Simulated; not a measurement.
Values are calculated unless marked as measured or tabulated.
All-electron atom: Nd+ in [Xe] 4f4 6s1 (the NIST ground configuration). Code: a radial shooting solver on a logarithmic mesh with Libxc functionals. Model: Dirac Kohn-Sham, PBEsol, spin-unpolarised, spherical densities, point nucleus; open shells fill j = l - 1/2 first.

Normalised radial functions P(r) = r R(r) (large component), r in bohr:

r,5s1/2,4f7/2
0.001799,0.0591,0.0000
0.002439,0.0744,0.0000
0.003305,0.0921,0.0000
0.004479,0.1115,0.0000
0.00612,0.1311,0.0000
0.008294,0.1460,0.0000
0.01124,0.1504,0.0000
0.01523,0.1356,0.0001
0.02081,0.0898,0.0003
0.0282,0.0089,0.0008
0.03822,-0.1004,0.0022
0.0518,-0.2047,0.0063
0.07077,-0.2388,0.0172
0.09592,-0.1320,0.0426
0.13,0.1087,0.0972
0.1762,0.3286,0.2007
0.2407,0.2735,0.3735
0.3262,-0.1208,0.5954
0.4421,-0.4965,0.8135
0.5991,-0.3587,0.9399
0.8185,0.3072,0.9156
1.109,0.8793,0.7679
1.503,0.9284,0.5674
2.038,0.5768,0.3716
2.784,0.2119,0.2118
3.772,0.0458,0.1078
5.113,0.0050,0.0460
6.929,0.0002,0.0145
9.466,0.0000,0.0028
12.83,0.0000,0.0003

5s1/2: eigenvalue -46.352 eV, 4 radial nodes at r = 0.0290, 0.115, 0.302, 0.719 bohr, <r> = 1.47 bohr, 90 % of the charge inside 2.12 bohr. 4f7/2 (empty): eigenvalue -7.383 eV, 0 radial nodes, <r> = 1.12 bohr, 90 % of the charge inside 2.00 bohr.

Timing: the calculation behind this took 0.21 s of wall time on one thread (processor not recorded).
